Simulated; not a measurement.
The nickel ion Ni4+, configuration [Ar] 3d6. Method: non-relativistic Kohn-Sham, revTPSS, spin-polarised, spherical densities, point nucleus; open shells are filled with parallel spins first; meta-GGA in the generalised Kohn-Sham scheme; computed with a radial shooting solver on a logarithmic mesh with Libxc functionals.

Radial electron density D(r) = 4 pi r^2 rho(r):

```
   r/bohr * D(r) (the largest magnitude, 38.1, reaches the edge; | marks zero)
 0.006584 |       *
 0.007423 |         *
  0.00837 |           *
 0.009437 |             *
  0.01056 |                *
   0.0119 |                   *
  0.01342 |                      *
  0.01513 |                          *
  0.01706 |                             *
  0.01923 |                                 *
  0.02151 |                                     *
  0.02426 |                                        *
  0.02735 |                                           *
  0.03083 |                                              *
  0.03477 |                                               *
  0.03889 |                                                *
  0.04384 |                                               *
  0.04943 |                                             *
  0.05574 |                                           *
  0.06284 |                                         *
  0.07085 |                                       *
  0.07925 |                                      *
  0.08936 |                                      *
   0.1007 |                                        *
   0.1136 |                                           *
   0.1281 |                                               *
   0.1444 |                                                   *
   0.1615 |                                                      *
   0.1821 |                                                      *
   0.2053 |                                                   *
   0.2315 |                                              *
    0.261 |                                      *
    0.292 |                               *
   0.3292 |                          *
   0.3712 |                      *
   0.4185 |                      *
   0.4718 |                        *
    0.532 |                          *
    0.595 |                            *
   0.6709 |                           *
   0.7564 |                         *
   0.8529 |                     *
   0.9616 |               *
    1.084 |           *
    1.213 |       *
    1.367 |    *
    1.542 |  *
    1.738 |*
     1.96 |*
     2.21 *
    2.472 *
    2.787 *
    3.142 *
```

D(r) has 3 maxima, at r = 0.0386, 0.174, 0.619 bohr, and minima at 0.0825, 0.399 bohr, inside which lie 2.11, 10.77 electrons.

The run behind this took 0.14 s of wall time on one thread (processor not recorded).
